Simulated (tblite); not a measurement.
Start geometry of `CSCS[SiH2]O[SiH3]` from a force field or distance geometry (Å):
```
atom  x, y, z in Å
C1    -2.9984    1.4211    0.3398
S2    -3.1295   -0.3132   -0.0922
C3    -1.5443   -1.1586   -0.2713
S4    -0.1134   -0.0397   -0.1354
Si5    1.5441   -1.3646    0.3000
O6     2.7937   -0.4001    0.9251
Si7    3.0262    0.9029   -0.1914
H8    -3.3802    1.5345    1.3927
H9    -1.9463    1.7558    0.2430
H10   -3.6895    1.9710   -0.3570
H11   -1.3921   -1.9446    0.5031
H12   -1.4546   -1.6500   -1.2711
H13    2.0360   -2.0114   -0.9312
H14    1.0861   -2.3949    1.2372
H15    1.9185    0.8706   -1.1590
H16    4.3064    0.6998   -0.8328
H17    2.9302    2.1335    0.5894
```

Q: What comes out of this run: GFN2-xTB geometry optimisation, gas phase (tblite 0.8.0)?

A: 
```
atom  x, y, z in Å
C1    -3.1297    0.6386   -0.2769
S2    -2.4118   -1.0087   -0.5173
C3    -1.6170   -1.2032    1.0973
S4    -0.2835   -0.0106    1.4389
Si5    0.8399   -0.2979   -0.3642
O6     2.2801    0.3328   -0.0459
Si7    3.8350    0.7410   -0.2751
H8    -3.9329    0.5804    0.4523
H9    -2.3472    1.3095    0.0670
H10   -3.5146    0.9630   -1.2373
H11   -2.3624   -1.0787    1.8796
H12   -1.2129   -2.2123    1.1171
H13    0.2390    0.4623   -1.4493
H14    0.9613   -1.7286   -0.6004
H15    3.8538    1.7077   -1.3698
H16    4.5457   -0.4844   -0.6313
H17    4.2502    1.3012    1.0044
```

The energy falls by 31.8 kcal/mol over 287 L-BFGS steps, the largest force on an atom goes from 2.82 to 0.010 eV/Å, and the atoms move by 1.649 Å rms after alignment. The bond that changes most is O6–Si7 (siloxane oxygen to oxygen-bound silicon), which shortens by 0.108 Å. Bonds longer at the end by more than 0.005 Å: 2 of 16; shorter: 11. Among the angles that change most is Si5–O6–Si7, from 106.8° to 158.5°. Among the dihedrals that turn most is H11–C3–S4–Si5, from 37° to -172°. Rotational constants go from 2873, 508.4, 452.7 to 3136, 488.5, 466.9 MHz. The orientation of the end geometry is arbitrary; only internal coordinates are fixed.

Hardware: one thread of an Arm Neoverse N1, on a shared host. Cost: 4.7 s of wall time.

GFN2-xTB frequencies show an imaginary mode (32i cm⁻¹), so the point is no minimum at that level. 3 starts were optimised and ended at 0.00, 0.19 and 0.66 kcal/mol (GFN2-xTB); the lowest of these is shown.

These are computed values.
